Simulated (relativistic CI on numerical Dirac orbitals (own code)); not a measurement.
Inner-shell lines of Bk LXXXI

Computed by Dirac-Coulomb-Breit CI, KLI orbitals optimised for each configuration, model QED (radiative potential, 1s self-energy scaled to tabulated hydrogen-like ionisation energies), valence Slater integrals scaled by 0.85 (own radial code, finite nucleus).

CI space (outside the closed core 1s2 2s2): 2p⁶3s²3p⁵, 2p⁵3s²3p⁵3d, 2p⁵3s²3p⁵4s, 2p⁵3s²3p⁵4d, 2p⁵3s3p⁶4d, 2p⁵3s3p⁶4s, 2p⁶3s3p⁶. Levels of other configurations are missing.

The table holds the strongest lines. The upper levels have an inner-shell vacancy. Auger decay, open to those above the ionisation limit, is not computed, and radiative decays to configurations outside the model are missing too. Absolute energies can be off by a few tenths of a per cent, and at this charge the scaling can make term splittings too narrow, so close lines can change order. LS names give the leading component, which can be well under half, for lower levels too. Brackets number the levels in order of energy.

```
   λ (Å)                    Upper                 Lower   A (s⁻¹)  gA (s⁻¹)
0.788456    2p⁵3s²3p⁵3d ⁴D5/2 [6]  2p⁶3s²3p⁵ ²P°3/2 [1]  2.54e+14  1.52e+15
0.786974   2p⁵3s²3p⁵3d ⁴D3/2 [33]  2p⁶3s²3p⁵ ²P°1/2 [2]  4.67e+14  1.87e+15
0.772235   2p⁵3s²3p⁵3d ²D5/2 [24]  2p⁶3s²3p⁵ ²P°3/2 [1]  4.76e+15  2.86e+16
  0.7721   2p⁵3s²3p⁵3d ²P1/2 [25]  2p⁶3s²3p⁵ ²P°3/2 [1]  1.59e+15  3.18e+15
  0.7713   2p⁵3s²3p⁵3d ²P3/2 [26]  2p⁶3s²3p⁵ ²P°3/2 [1]  6.82e+15  2.73e+16
0.771059   2p⁵3s²3p⁵3d ²P1/2 [44]  2p⁶3s²3p⁵ ²P°1/2 [2]  8.03e+15  1.61e+16
0.770856   2p⁵3s²3p⁵3d ²D5/2 [27]  2p⁶3s²3p⁵ ²P°3/2 [1]  4.81e+14  2.88e+15
0.770788   2p⁵3s²3p⁵3d ²D3/2 [45]  2p⁶3s²3p⁵ ²P°1/2 [2]  7.94e+15  3.17e+16
0.770724   2p⁵3s²3p⁵3d ²S1/2 [28]  2p⁶3s²3p⁵ ²P°3/2 [1]  6.25e+15  1.25e+16
0.770653   2p⁵3s²3p⁵3d ²P3/2 [29]  2p⁶3s²3p⁵ ²P°3/2 [1]  1.03e+15  4.11e+15
0.770312   2p⁵3s²3p⁵3d ²D5/2 [30]  2p⁶3s²3p⁵ ²P°3/2 [1]  2.64e+15  1.58e+16
0.596716   2p⁵3s²3p⁵4d ²D5/2 [71]  2p⁶3s²3p⁵ ²P°3/2 [1]  4.84e+14  2.90e+15
0.596633   2p⁵3s²3p⁵4d ²P3/2 [72]  2p⁶3s²3p⁵ ²P°3/2 [1]  3.69e+14  1.48e+15
0.596544  2p⁵3s²3p⁵3d ²D3/2 [111]  2p⁶3s²3p⁵ ²P°1/2 [2]  2.34e+15  9.35e+15
0.596104   2p⁵3s²3p⁵4d ²D5/2 [78]  2p⁶3s²3p⁵ ²P°3/2 [1]  3.19e+15  1.92e+16
0.595953   2p⁵3s²3p⁵4d ²P3/2 [79]  2p⁶3s²3p⁵ ²P°3/2 [1]  3.26e+15  1.30e+16
0.595918   2p⁵3s²3p⁵4d ²S1/2 [80]  2p⁶3s²3p⁵ ²P°3/2 [1]  4.47e+15  8.93e+15
0.595909  2p⁵3s²3p⁵3d ²P1/2 [112]  2p⁶3s²3p⁵ ²P°1/2 [2]  1.34e+15  2.68e+15
0.595514  2p⁵3s3p⁶4d ²P°1/2 [139]    2p⁶3s3p⁶ ²S1/2 [3]  2.57e+15  5.14e+15
0.595349  2p⁵3s3p⁶4d ²P°3/2 [140]    2p⁶3s3p⁶ ²S1/2 [3]  2.36e+15  9.44e+15
0.595336   2p⁵3s²3p⁵4d ²P1/2 [83]  2p⁶3s²3p⁵ ²P°3/2 [1]  2.48e+15  4.97e+15
0.595102   2p⁵3s²3p⁵4d ²D5/2 [84]  2p⁶3s²3p⁵ ²P°3/2 [1]  3.26e+15  1.96e+16
0.595062   2p⁵3s²3p⁵4d ²P3/2 [85]  2p⁶3s²3p⁵ ²P°3/2 [1]  4.10e+15  1.64e+16
0.595014  2p⁵3s²3p⁵4d ²D3/2 [119]  2p⁶3s²3p⁵ ²P°1/2 [2]  1.28e+15  5.13e+15
 0.59471  2p⁵3s²3p⁵4d ²P1/2 [120]  2p⁶3s²3p⁵ ²P°1/2 [2]  6.69e+15  1.34e+16
0.594568  2p⁵3s²3p⁵3d ²D3/2 [121]  2p⁶3s²3p⁵ ²P°1/2 [2]  4.34e+15  1.73e+16
0.594461   2p⁵3s²3p⁵4d ²D5/2 [86]  2p⁶3s²3p⁵ ²P°3/2 [1]  8.48e+14  5.09e+15
 0.48208  2p⁵3s²3p⁵4d ²D3/2 [167]  2p⁶3s²3p⁵ ²P°1/2 [2]  1.17e+15  4.67e+15
0.482007  2p⁵3s²3p⁵4d ⁴P1/2 [149]  2p⁶3s²3p⁵ ²P°3/2 [1]  1.81e+15  3.61e+15
0.481996  2p⁵3s²3p⁵4d ²P1/2 [168]  2p⁶3s²3p⁵ ²P°1/2 [2]  1.99e+15  3.97e+15
0.481955  2p⁵3s²3p⁵4d ²D5/2 [150]  2p⁶3s²3p⁵ ²P°3/2 [1]  1.85e+15  1.11e+16
0.481896  2p⁵3s²3p⁵4d ²P3/2 [151]  2p⁶3s²3p⁵ ²P°3/2 [1]  1.87e+15  7.50e+15
0.481839  2p⁵3s3p⁶4d ⁴D°1/2 [176]    2p⁶3s3p⁶ ²S1/2 [3]  1.93e+15  3.85e+15
0.481834  2p⁵3s3p⁶4d ²P°3/2 [177]    2p⁶3s3p⁶ ²S1/2 [3]  1.92e+15  7.67e+15
0.480829  2p⁵3s²3p⁵4d ²D3/2 [169]  2p⁶3s²3p⁵ ²P°1/2 [2]  8.01e+14  3.20e+15
```

Cost: the run behind this needed 0.41 s of wall time on one thread (processor not recorded).
